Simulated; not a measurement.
Consider the ligand exchange at a Ge–C bond: `[NH2][GeH2][CH2]O` + NH₃ → `[NH2][GeH2][NH2]` + CH₃OH.

Program: an electronic-structure code. Geometries: PBE0-D4/def2-TZVP. ΔE: electronic, gas phase. CCSD(T)/CBS is the MP2 limit (def2-TZVPP, def2-QZVPP) plus CCSD(T) − MP2 in def2-TZVPP, frozen cores. This one scheme is used for every species. For Ge outer-core shells are correlated without core-valence functions, which leaves a few kJ/mol of doubt a bond. Scalar relativity is left out up to krypton. One conformer a species, not always the lowest.

| species | CCSD(T)/CBS(def2) energy (Eh) |
| --- | --- |
| `[NH2][GeH2][CH2]O` | -2248.24919 |
| NH₃ | -56.50880 |
| `[NH2][GeH2][NH2]` | -2189.15013 |
| CH₃OH | -115.61712 |

Work out ΔE.

ΔE = (-2189.15013) + (-115.61712) − (-2248.24919) − (-56.50880) = -0.00926 Eh = -24.3 kJ/mol.

Largest T1 diagnostic among the species: 0.011.

The D4 term adds +4.1 kJ/mol with B3LYP and +2.3 kJ/mol with PBE0; it sums over pairs of atoms, weighted by their polarisabilities, and B3LYP, whose exchange is more repulsive, gets the larger term. In def2-TZVPP, CCSD(T) changes the Hartree–Fock value by +25.6 kJ/mol (the triples alone add +3.6 kJ/mol) and MP2 changes it by +24.9 kJ/mol. From PBE to PBE0 (25 % exact exchange), in def2-TZVPP and without D4, ΔE moves by −5.7 kJ/mol.

B3LYP here is the variant with VWN-RPA as its local correlation; programs differ in this.

Wall-clock times of runs on species here (4 to 11 atoms): PBE0-D4/def2-TZVPP single point (4 runs), 0.46 to 4.9 s each on 2 to 4 threads; CCSD(T)/def2-QZVPP single point (2 runs), 10 to 87 s each on 2 threads. They ran on AMD EPYC 7R13 or Arm Neoverse N1 (where recorded). Some hosts were shared, so the times are rough. The program was a development build.
